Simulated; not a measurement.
Reactions of C$_{2}$H$_{5}$FO$_{2}$Si, SMILES `C=C[Si](O)(O)F`.

Isolated molecules relaxed with PBE0-D4/def2-TZVP; ΔE leaves out vibrations. CBS: MP2 limit from def2 TZ/QZ plus the TZ coupled-cluster correction, frozen cores. This one scheme is used for every species. Functionals use def2-TZVPP. def2 core potentials past Kr. For Te outer-core shells are correlated without core-valence functions, which leaves a few kJ/mol of doubt a bond. One conformer a species, not always the lowest.

```
                                                         reaction  CCSD(T)/CBS(def2) (kcal/mol)
  `C=C[Si](O)(O)F` + `C=C[SiH3]` → `C=C[SiH2][Si](O)(O)F` + `C=C`                             ?
`C=C[Si](O)(O)F` + `[SiH3][TeH]` → `C=C[Te][SiH3]` + `O[SiH](O)F`                           9.1
                `C=C[Si](O)(O)F` + `CF` → `O[Si](O)(F)CF` + `C=C`                           5.6
       `C=C[Si](O)(O)F` + `C=C(N)S` → `C=CNC(=C)S` + `O[SiH](O)F`                          10.7
```

(1) Fill in the missing values. (An estimate is asked.)

Largest T1 diagnostic: 0.013, for `C=CNC(=C)S`.

Results:

(1) The program gave: `C=C[Si](O)(O)F` + `C=C[SiH3]` → `C=C[SiH2][Si](O)(O)F` + `C=C`: +4.8 kcal/mol.

Wall-clock times of runs on species here: PBE0-D4/def2-TZVP vibrational analysis (9 runs), 7.5 s to 3 min each. They ran on 2 to 4 threads of various AMD EPYC, Arm Neoverse and Intel Xeon processors (where recorded). Some shared hosts; development build.
